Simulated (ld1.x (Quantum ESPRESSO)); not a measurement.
**Md ultrasoft: all-electron and pseudo phase curves**

```json
{
  "Element": "mendelevium (Md)",
  "Generator": "ld1.x (Quantum ESPRESSO) 7.5",
  "Type": "ultrasoft",
  "Functional": "LDA (PZ)",
  "Relativity": "fully relativistic",
  "Frozen core": "[Xe] 4f14 5d10",
  "Valence charge": "23",
  "Reference configuration": "5f12 6s2 6p6 6d0 7s0 7p0 (charge +3)",
  "Partial waves": "6s (bound): rcut 1.55, rcutus 1.65 bohr; 7s (bound, empty): rcut 1.55, rcutus 1.65 bohr; 6p (bound): rcut 2.00, rcutus 2.20 bohr; 7p (bound, empty): rcut 2.00, rcutus 2.20 bohr; 6d (bound, empty): rcut 2.60, rcutus 3.50 bohr; 6d channel at -0.4 Ry: rcut 2.60, rcutus 3.50 bohr; 5f (bound): rcut 0.85, rcutus 1.10 bohr; 5f channel at 1.65 Ry: rcut 0.85, rcutus 1.10 bohr",
  "Local potential": "all-electron potential smoothed inside 0.85 bohr (lloc = -1)",
  "Core correction": "Bessel-smoothed model core inside 0.95 bohr",
  "Augmentation charge": "built from norm-conserving waves at rcut, not smoothed further"
}
```

Open shells are filled in proportion to 2j + 1 (rel_dist='average').

The phase is arctan(r·u′/u) with u = r·R(r), unwrapped; energies in Ry, scanned from -9 to 5 Ry. A pole is an energy at which the radial function vanishes at the test radius. The pseudo phase is shifted by a multiple of π to meet the all-electron one at the reference energy, and phase errors are pseudo minus all-electron; the curves can meet again beyond the range given. Levels narrower than the energy grid can be missing from the lists of poles.

```csv
channel,radius (bohr),reference energy (Ry),"poles, all-electron","poles, pseudo",unbroken range about the reference energy with phases within 0.05 rad,phase error 1 Ry above the reference energy (rad)
s,3.82,-1.84,"-6.74, -1.40, 2.74","-6.74, -1.40, -0.70, 3.24",not even at the reference energy,-1.273
p1/2,3.82,-1.42,"-4.94, -0.69, 3.62","-4.94, -0.12",not even at the reference energy,+0.120
p3/2,3.82,-1.21,"-3.70, -0.08, 4.59","-3.70, 0.32",not even at the reference energy,+0.070
d3/2,3.82,-1.81,"-1.67, 1.44","-1.66, 0.28, 4.10",-1.9 to -1.3,+0.141
d5/2,3.82,-1.72,"-1.55, 1.61","-1.53, 0.08, 4.17",-1.8 to -1.2,+0.141
f5/2,3.82,-2.72,"-2.70, 0.43, 4.10","-2.70, 0.43, 4.10",not even at the reference energy,+0.000
f7/2,3.82,-2.55,"-2.54, 0.47, 4.17","-2.54, 0.47, 4.17",the whole range,+0.000
```

A Bessel basis up to 400 Ry misses an occupied level by 1.44 Ry, so cutoffs and ghosts were not judged. Its overlap operator is not positive definite in a basis up to 400 Ry (lowest eigenvalue p1/2 -0.94, p3/2 -0.69), so the file is unfit for use: the generalised eigenproblem breaks down once the basis is large enough, and its test numbers describe a broken file.

Phases in the f5/2 channel:

```csv
E (Ry),all-electron,pseudo
-9.00,1.479,1.479
-8.52,1.476,1.476
-8.04,1.473,1.473
-7.56,1.470,1.470
-7.08,1.466,1.466
-6.60,1.461,1.461
-6.12,1.456,1.456
-5.64,1.451,1.451
-5.16,1.444,1.444
-4.68,1.436,1.436
-4.20,1.427,1.427
-3.72,1.415,1.415
-3.24,1.399,1.399
-2.76,1.359,1.359
-2.28,-1.789,-1.789
-1.80,-1.840,-1.840
-1.32,-1.943,-1.943
-0.84,-2.313,-2.313
-0.36,-4.108,-4.108
0.12,-4.609,-4.609
0.60,-4.752,-4.752
1.08,-4.862,-4.862
1.56,-5.056,-5.056
2.04,-6.210,-6.208
2.52,-7.522,-7.521
3.00,-7.718,-7.718
3.48,-7.795,-7.795
3.96,-7.842,-7.842
4.44,-7.880,-7.880
4.92,-7.920,-7.920
```

The run behind this took 5.8 s of wall time on one thread (processor not recorded).
